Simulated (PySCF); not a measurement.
SMILES [SiH2]([N](C)[Al]([CH3])[CH3])C, singlet (GFN2-xTB optimised geometry):

```
21

Si     2.040    -1.326     0.255
C      3.208    -1.027     1.729
N      0.985     0.033     0.000
C      1.657     1.313    -0.223
Al    -0.844     0.033     0.000
C     -1.807     1.783     0.000
C     -1.802    -1.710     0.001
H      2.873    -1.533    -0.947
H      1.170    -2.478     0.510
H      2.656    -0.753     2.624
H      3.921    -0.233     1.525
H      3.778    -1.923     1.955
H      2.270     1.598     0.637
H      0.917     2.099    -0.388
H      2.309     1.268    -1.100
H     -1.732     2.318    -0.952
H     -1.463     2.478     0.773
H     -2.873     1.611     0.177
H     -1.725    -2.229     0.961
H     -1.418    -2.402    -0.754
H     -2.870    -1.573    -0.198
```

Calculation: PBE0/def2-SVP (PySCF).

### Question
What are the frontier orbital energies and the dipole moment?

### Answer
HOMO-2 -8.29 eV, HOMO-1 -7.63 eV, HOMO -6.58 eV, LUMO -0.01 eV, LUMO+1 0.57 eV; dipole moment 0.83 D.

On the same geometry PBE/def2-SVP in PySCF 2.14.0 gives HOMO-2 -6.92 eV, HOMO-1 -6.32 eV, HOMO -5.30 eV, LUMO -0.78 eV, LUMO+1 -0.21 eV; dipole moment 0.84 D.

Meta-Löwdin charges at PBE0/def2-SVP: Si1 0.74, C2 -0.56, N3 -0.65, C4 -0.18, Al5 0.81, C6 -0.60, C7 -0.60, H8 -0.13, H9 -0.12, H10 0.11, H11 0.11, H12 0.12, H13 0.09, H14 0.10, H15 0.09, H16 0.11, H17 0.11, H18 0.11, H19 0.12, H20 0.11, H21 0.11.
